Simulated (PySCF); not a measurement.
Compound: MoCpCl2(NH3), C5H8Cl2MoN (quartet state).
Bonds: Mo1–C2, Mo1–C3, Mo1–C4, Mo1–C5, Mo1–C6, Mo1–Cl12, Mo1–Cl13, Mo1–N14, C2–C3, C2–C6, C3–C4, C4–C5, C5–C6. Hydrogens: H7 on C2; H8 on C3; H9 on C4; H10 on C5; H11 on C6; H15, H16, H17 on N14.

Computed by this run: PBE0-D3(BJ)/def2-SVP geometry optimisation, gas phase, def2 core potentials past Kr in PySCF; unrestricted, density fitting, grid level 1; the optimiser is geomeTRIC in internal coordinates, started from a GFN2-xTB structure with every atom displaced at random (about 0.03 Å).

Step 4: E = -33681.7883 eV
```
atom  x, y, z in Å  |  force x, y, z in eV/Å
Mo1     0.1540    0.2644   -0.6283   -0.128   0.070   0.057
C2     -0.5110   -0.5723    1.4334   -0.022  -0.106   0.007
C3     -0.8850    0.7945    1.3811   -0.090   0.075   0.043
C4      0.3094    1.5646    1.2803    0.292  -0.039   0.033
C5      1.4151    0.6671    1.2905   -0.123   0.022  -0.039
C6      0.9129   -0.6588    1.3893    0.024   0.033  -0.027
H7     -1.1972   -1.4167    1.5048   -0.001   0.008   0.020
H8     -1.9028    1.1902    1.3908    0.116  -0.048  -0.022
H9      0.3819    2.6476    1.1979   -0.073   0.024  -0.007
H10     2.4662    0.9409    1.2069   -0.011   0.035  -0.018
H11     1.5121   -1.5672    1.4348   -0.016  -0.008  -0.016
Cl12    1.9353    0.1919   -2.2037    0.001  -0.001   0.042
Cl13   -1.2169    1.7222   -1.9116   -0.009  -0.044  -0.044
N14    -0.7498   -1.2852   -1.9733   -0.069  -0.040  -0.006
H15    -0.5254   -0.9027   -2.8954    0.016  -0.046  -0.011
H16    -1.7666   -1.3547   -1.9133    0.044   0.052  -0.003
H17    -0.3607   -2.2263   -1.9239    0.050   0.014  -0.010
```

Step 5: E = -33681.7934 eV
```
atom  x, y, z in Å  |  force x, y, z in eV/Å
Mo1     0.1467    0.2656   -0.6242   -0.161   0.045   0.084
C2     -0.5124   -0.5732    1.4419    0.007   0.042  -0.007
C3     -0.8816    0.7964    1.3925    0.072   0.000  -0.012
C4      0.3152    1.5663    1.2874    0.041  -0.030  -0.016
C5      1.4124    0.6660    1.2889    0.101   0.036  -0.040
C6      0.9109   -0.6579    1.3916    0.014  -0.083  -0.052
H7     -1.2007   -1.4150    1.5115   -0.012  -0.013   0.031
H8     -1.8949    1.1885    1.3935   -0.073   0.045   0.014
H9      0.3864    2.6493    1.1958   -0.063   0.001   0.016
H10     2.4624    0.9403    1.1901   -0.011   0.009   0.006
H11     1.5095   -1.5671    1.4269   -0.009  -0.002  -0.004
Cl12    1.9384    0.1920   -2.1800    0.036   0.003  -0.005
Cl13   -1.2275    1.7062   -1.9248    0.012  -0.024  -0.014
N14    -0.7499   -1.2833   -1.9781    0.081  -0.011  -0.045
H15    -0.5230   -0.9056   -2.9019    0.007  -0.008   0.017
H16    -1.7651   -1.3469   -1.9205   -0.040   0.000   0.005
H17    -0.3553   -2.2222   -1.9304   -0.003  -0.009   0.024
```

**Question.** Estimate the geometry and energy of step 6. (The exact step hangs on the optimiser's Hessian estimate; all steps are aligned on step 5, rigid shifts and turns removed.)

**Answer.** E = -33681.7962 eV, largest force 0.201 eV/Å
```
atom  x, y, z in Å  |  force x, y, z in eV/Å
Mo1     0.1401    0.2664   -0.6212   -0.150   0.038   0.054
C2     -0.5136   -0.5704    1.4470   -0.009   0.030  -0.008
C3     -0.8817    0.8001    1.4006    0.189  -0.060  -0.032
C4      0.3187    1.5655    1.2913   -0.084   0.022  -0.032
C5      1.4132    0.6642    1.2842    0.120   0.008  -0.029
C6      0.9097   -0.6597    1.3873   -0.019  -0.044  -0.037
H7     -1.2039   -1.4101    1.5213   -0.010  -0.021   0.024
H8     -1.8932    1.1942    1.4023   -0.103   0.058   0.028
H9      0.3827    2.6490    1.1997   -0.016   0.000   0.015
H10     2.4621    0.9390    1.1772   -0.004  -0.002   0.009
H11     1.5054   -1.5712    1.4147   -0.008   0.003   0.004
Cl12    1.9415    0.1912   -2.1656    0.029   0.007  -0.011
Cl13   -1.2331    1.6961   -1.9346    0.020   0.000   0.001
N14    -0.7478   -1.2829   -1.9812    0.127  -0.007  -0.040
H15    -0.5176   -0.9071   -2.9048    0.003   0.010   0.020
H16    -1.7628   -1.3454   -1.9263   -0.052  -0.026   0.002
H17    -0.3480   -2.2196   -1.9316   -0.034  -0.018   0.034
```

The energy changes by -0.0028 eV. The first-order estimate −F·Δx gives -0.0033 eV and the mean of the old and new forces, exact on a quadratic surface, -0.0021 eV. The step makes an angle of 74° with the force vector and moves no atom by more than 0.015 Å.

What follows is the cost of the whole optimisation. Time: 13 min; peak memory 1.2 GiB. Hardware: one thread, Arm Neoverse V2 (aarch64), no GPU, shared host.
